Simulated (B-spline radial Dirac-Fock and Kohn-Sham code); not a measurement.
Magnetic form factor of the 4f shell of Cm⁴⁶⁺

System: Cm⁴⁶⁺, configuration [Kr] 4d10 4f4.

Input file task.json (cfg lists n, l and occupation; rrms is the nuclear radius in fm):

```json
{"items": [{
  "Z": 96,
  "q": 46,
  "cfg": [[1, 0, 2], [2, 0, 2], [2, 1, 6], [3, 0, 2], [3, 1, 6], [3, 2, 10], [4, 0, 2], [4, 1, 6], [4, 2, 10], [4, 3, 4]],
  "A": 247,
  "rrms": 5.8153,
  "do": ["scatter"],
  "s": [0.0, 0.05, 0.1, 0.15, 0.2, 0.25, 0.3, 0.35, 0.4, 0.45, 0.5, 0.6, 0.7, 0.8, 0.9, 1.0, 1.1, 1.2, 1.4, 1.6, 1.8, 2.0, 2.5, 3.0, 3.5, 4.0, 5.0, 6.0],
  "pz": [0, 0.1, 0.15, 0.22, 0.32, 0.47, 0.68, 1.0, 1.5, 2.2, 3.2, 4.7, 6.9, 10.0, 15.0, 22.0, 32.0, 47.0, 69.0, 100.0, 150.0],
  "hv_scatter": [1000, 5000, 8047.8, 17479.3, 30000, 50000, 500000, 1000000]
}]}
```

Command: `python xray_run.py task.json out`

These are calculated numbers from a radial atomic solver; the model is Dirac-Fock densities. ⟨j_K⟩ is the integral of the 4f radial density with the spherical Bessel function j_K(4πsr), s = sin θ/λ.

Hund's rules give S = 2, L = 6, J = 4 for 4f4, so g = 0.600, and the dipole approximation is F = ⟨j0⟩ + C₂⟨j2⟩ with C₂ = (2 − g)/g = 2.333.

```
s (Å⁻¹)    ⟨j0⟩    ⟨j2⟩    ⟨j4⟩    ⟨j6⟩  F (dipole)
      0  1.0000  0.0000  0.0000  0.0000      1.0000
   0.05  0.9983  0.0007  0.0000  0.0000      0.9999
    0.1  0.9932  0.0027  0.0000  0.0000      0.9995
   0.15  0.9848  0.0061  0.0000  0.0000      0.9989
    0.2  0.9731  0.0107  0.0000  0.0000      0.9981
   0.25  0.9583  0.0166  0.0001  0.0000      0.9969
    0.3  0.9404  0.0235  0.0002  0.0000      0.9953
   0.35  0.9197  0.0316  0.0004  0.0000      0.9934
    0.4  0.8964  0.0405  0.0007  0.0000      0.9910
   0.45  0.8707  0.0503  0.0011  0.0000      0.9880
    0.5  0.8427  0.0608  0.0016  0.0000      0.9845
    0.6  0.7811  0.0832  0.0031  0.0001      0.9753
    0.7  0.7137  0.1068  0.0055  0.0002      0.9630
    0.8  0.6426  0.1305  0.0088  0.0004      0.9471
    0.9  0.5698  0.1532  0.0131  0.0007      0.9273
      1  0.4972  0.1740  0.0185  0.0012      0.9033
    1.1  0.4266  0.1923  0.0249  0.0020      0.8753
    1.2  0.3593  0.2074  0.0322  0.0030      0.8432
    1.4  0.2388  0.2270  0.0489  0.0063      0.7684
    1.6  0.1412  0.2322  0.0668  0.0112      0.6830
```

Radial moments of the shell: ⟨r²⟩ = 0.09245, ⟨r⁴⟩ = 0.01352, ⟨r⁶⟩ = 0.002882 in powers of bohr.
